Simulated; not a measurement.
The numbers below are computed, except where a source is named.
Species: Ds I. Configuration: [Rn] 5f14 6d9 7s1 (a chosen configuration; the ground configuration is not known).

Level of theory: Dirac Kohn-Sham, exchange-only B88, spin-unpolarised, spherical densities, point nucleus; open shells fill j = l - 1/2 first (a radial shooting solver on a logarithmic mesh with Libxc functionals).

Energy parts (eV):
| part | energy |
|---|---|
| total | -1229691.92 |
| kinetic | 1757551.26 |
| electron-nucleus | -3409607.89 |
| Hartree | 440754.28 |
| exchange | -18389.56 |

Orbitals (lengths in bohr, moments of r in powers of bohr; <r^-3> diverges for s and p1/2; r(90%) holds 90 % of the orbital's charge):
| orbital | occ. | eigenvalue (eV) | r(90%) | <1/r> | <r^-3> | <r^2> |
|---|---|---|---|---|---|---|
| 1s1/2 | 2 | -183500.9 | 0.0192 | 182.8 | - | 0.0001481 |
| 2s1/2 | 2 | -36953.43 | 0.0669 | 48.51 | - | 0.002115 |
| 2p1/2 | 2 | -35765.96 | 0.0568 | 48.11 | - | 0.001384 |
| 2p3/2 | 4 | -25930.56 | 0.0743 | 28.13 | 69070 | 0.002537 |
| 3s1/2 | 2 | -9834.073 | 0.163 | 16.96 | - | 0.01398 |
| 3p1/2 | 2 | -9309.028 | 0.156 | 16.76 | - | 0.01231 |
| 3p3/2 | 4 | -6939.702 | 0.188 | 11.43 | 18600 | 0.01831 |
| 3d3/2 | 4 | -6198.109 | 0.167 | 11.34 | 3367 | 0.01343 |
| 3d5/2 | 6 | -5786.419 | 0.175 | 10.53 | 2276 | 0.01495 |
| 4s1/2 | 2 | -2770.851 | 0.338 | 7.188 | - | 0.06307 |
| 4p1/2 | 2 | -2525.667 | 0.337 | 7.039 | - | 0.06164 |
| 4p3/2 | 4 | -1855.841 | 0.397 | 5.229 | 5403 | 0.08603 |
| 4d3/2 | 4 | -1497.407 | 0.394 | 5.061 | 953.2 | 0.08195 |
| 4d5/2 | 6 | -1387.825 | 0.409 | 4.772 | 621.6 | 0.08892 |
| 4f5/2 | 6 | -916.7839 | 0.393 | 4.556 | 168.0 | 0.07674 |
| 4f7/2 | 8 | -884.8041 | 0.400 | 4.448 | 152.7 | 0.07981 |
| 5s1/2 | 2 | -698.6828 | 0.660 | 3.300 | - | 0.2462 |
| 5p1/2 | 2 | -592.5390 | 0.679 | 3.172 | - | 0.2577 |
| 5p3/2 | 4 | -403.8301 | 0.799 | 2.471 | 1513 | 0.3573 |
| 5d3/2 | 4 | -255.8113 | 0.865 | 2.265 | 239.1 | 0.4079 |
| 5d5/2 | 6 | -229.0006 | 0.903 | 2.145 | 152.4 | 0.4440 |
| 6s1/2 | 2 | -117.2267 | 1.37 | 1.439 | - | 1.058 |
| 6p1/2 | 2 | -80.8730 | 1.50 | 1.314 | - | 1.238 |
| 5f5/2 | 6 | -56.5154 | 1.13 | 1.750 | 29.19 | 0.6498 |
| 5f7/2 | 8 | -51.1658 | 1.16 | 1.703 | 25.96 | 0.6837 |
| 6p3/2 | 4 | -44.1654 | 1.87 | 1.008 | 270.9 | 1.899 |
| 7s1/2 | 1 | -7.3266 | 3.97 | 0.4802 | - | 8.164 |
| 6d3/2 | 4 | -6.2666 | 2.87 | 0.7072 | 22.71 | 4.083 |
| 6d5/2 | 5 | -3.8996 | 3.26 | 0.6383 | 12.62 | 5.154 |

The highest occupied level is 6d5/2 at -3.900 eV. Summed over all electrons, <r^2> = 81.40 bohr^2, which gives a Langevin (diamagnetic) susceptibility term of -64.5 x 10^-6 cm^3/mol. The density falls to 0.001 e/bohr^3 at r = 4.50 bohr.

Timing: the run behind this needed 0.22 s of wall time on one thread of Arm Neoverse V2. The host was shared with other jobs.
